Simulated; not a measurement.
The numbers below are computed, except where a source is named.
The plutonium ion Pu+, configuration [Rn] 5f6 6d1 (not the ground configuration).

Level of theory: Dirac Kohn-Sham, PBE, spin-unpolarised, spherical densities, finite nucleus; open shells are shared between the two j in proportion to 2j + 1; Fermi nuclear charge, rms radius 5.8948 fm (a radial shooting solver on a logarithmic mesh with Libxc functionals).

Energy parts (hartree):
part                       energy
total                 -29669.3422
kinetic                36705.1592
electron-nucleus      -76900.5354
Hartree                11024.0752
exchange-correlation    -498.0413

Orbitals (lengths in bohr, moments of r in powers of bohr; <r^-3> diverges for s and p1/2):
orbital     occ.  eigenvalue (hartree)      <r>  <r^-3>  small-component weight
1s1/2          2             -4478.793  0.01323       -                1.34e-01
2s1/2          2             -843.5025  0.05470       -                3.17e-02
2p1/2          2             -814.9591  0.04413       -                3.19e-02
2p3/2          4             -658.3770  0.05463   38220                2.67e-02
3s1/2          2             -214.5003   0.1425       -                1.09e-02
3p1/2          2             -201.2806   0.1336       -                1.09e-02
3p3/2          4             -164.9996   0.1525    9569                9.36e-03
3d3/2          4             -143.8516   0.1313    1707                9.26e-03
3d5/2          6             -136.5765   0.1369    1297                8.88e-03
4s1/2          2             -55.42526   0.3092       -                3.99e-03
4p1/2          2             -49.38350   0.3070       -                3.90e-03
4p3/2          4             -39.82224   0.3439    2555                3.31e-03
4d3/2          4             -30.15092   0.3398   429.5                3.10e-03
4d5/2          6             -28.40373   0.3507   317.3                2.96e-03
4f5/2          6             -15.68071   0.3379   79.38                2.62e-03
4f7/2          8             -15.21689   0.3433   74.08                2.56e-03
5s1/2          2             -12.50128   0.6403       -                1.31e-03
5p1/2          2             -10.10994   0.6641       -                1.21e-03
5p3/2          4              -7.78939   0.7435   617.2                1.01e-03
5d3/2          4              -4.27103   0.8280   86.50                8.09e-04
5d5/2          6              -3.92575   0.8561   62.90                7.63e-04
5f5/2    2.57143              -0.27881    1.401   6.807                3.35e-04
5f7/2    3.42857              -0.24157    1.465   6.069                3.14e-04
6s1/2          2              -1.97504    1.423       -                3.13e-04
6p1/2          2              -1.28793    1.597       -                2.46e-04
6p3/2          4              -0.92775    1.857   89.94                1.81e-04
6d3/2        0.4              -0.23781    3.080   4.856                6.26e-05
6d5/2        0.6              -0.21938    3.271   3.250                5.47e-05

The highest occupied level is 6d5/2 at -5.970 eV. The density falls to 0.001 e/bohr^3 at r = 4.33 bohr. Summed over all electrons, <r^2> = 71.13 bohr^2, which gives a Langevin (diamagnetic) susceptibility term of -56.3 x 10^-6 cm^3/mol. The electron density at the nucleus is 7.244e+06 e/bohr^3.

The run behind this needed 0.22 s (wall time) on one thread (processor not recorded).
